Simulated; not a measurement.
Reactions of `COC[SiH2]O`.

Computed with an electronic-structure code on PBE0-D4/def2-TZVP structures; ΔE is electronic, products minus reactants. CCSD(T)/CBS adds triple-zeta CCSD(T) − MP2 to the extrapolated MP2 energy (def2 sets, frozen cores). This one scheme is used for every species. No spin–orbit coupling; open shells (•) take unrestricted orbitals. For As outer-core shells are correlated without core-valence functions, which leaves a few kJ/mol of doubt a bond. Scalar relativity is left out up to krypton. Each species was taken in one conformer, which may not be the lowest.

Problem. Order these by ΔE at CCSD(T)/CBS, lowest first. (Best estimate.)
A. `COC[SiH2]O` + `CCC(=O)O` → `CCC(=O)OC` + `OC[SiH2]O`
B. `COC[SiH2]O` → `COC` + `O[SiH]`
C. `COC[SiH2]O` → `C[Si](C)(O)O`
D. `COC[SiH2]O` + `F[Si](S)(Cl)Cl` → `O[SiH2]S[Si](F)(Cl)Cl` + `COC`
E. `COC[SiH2]O` + `CC(=O)O` → `COCOC(C)=O` + `O[SiH3]`
F. `COC[SiH2]O` + `[AsH3]` → `O[SiH2]C[AsH2]` + CH₃OH
G. `COC[SiH2]O` → `[CH2][SiH2]O`• + `C[O]`•
H. `COC[SiH2]O` → `CO[SiH](C)O`

Solution. C (-3.35 eV), H (-2.28 eV), D (-0.99 eV), F (-0.81 eV), A (+0.02 eV), E (+0.36 eV), B (+1.74 eV), G (+3.64 eV).

Largest T1 diagnostic: 0.019, for `C[O]`•.

Wall-clock times of runs on species here: PBE0-D4/def2-TZVP vibrational analysis (13 runs), 4.7 s to 3 min each. They ran on 2 to 4 threads of Arm Neoverse V1 or Arm Neoverse V2 (where recorded), plus one NVIDIA H100 GPU for one of the runs. Some shared hosts and GPUs; development build.
